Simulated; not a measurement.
Reactions of `C[SiH](O)[SbH2]`.

Isolated molecules relaxed with PBE0-D4/def2-TZVP; ΔE leaves out vibrations. CBS: MP2 limit from def2 TZ/QZ plus the TZ coupled-cluster correction, frozen cores. This one scheme is used for every species. Elements past krypton have def2 core potentials. For I, Sb, Te outer-core shells are correlated without core-valence functions, which leaves a few kJ/mol of doubt a bond. One conformer a species, not always the lowest.

Task: Order these by ΔE at CCSD(T)/CBS, lowest first. (An estimate is asked.)
A. `C[SiH](O)[SbH2]` + propane → `C[CH](C)[SbH2]` + `C[SiH2]O`
B. `C[SiH](O)[SbH2]` + `NC=O` → `O=C[NH][SbH2]` + `C[SiH2]O`
C. `C[SiH](O)[SbH2]` + `O[SiH](O)F` → `C[Si@H](O)O[Si@@H](O)F` + stibine
D. `C[SiH](O)[SbH2]` + H₂Te → `[SbH2][TeH]` + `C[SiH2]O`
E. `C[SiH](O)[SbH2]` + HI → `C[SiH](O)I` + stibine

Result: C (-1.12 eV), E (-0.72 eV), D (-0.52 eV), B (+0.33 eV), A (+0.59 eV).

Largest T1 diagnostic: 0.017, for `O=C[NH][SbH2]`.

Wall times of runs on species here: PBE0-D4/def2-TZVP vibrational analysis (10 runs), 1.5 s to 2.1 min each. They ran on 2 to 4 threads of AMD EPYC 9R45 or Arm Neoverse V2 (where recorded). Some shared hosts; development build.
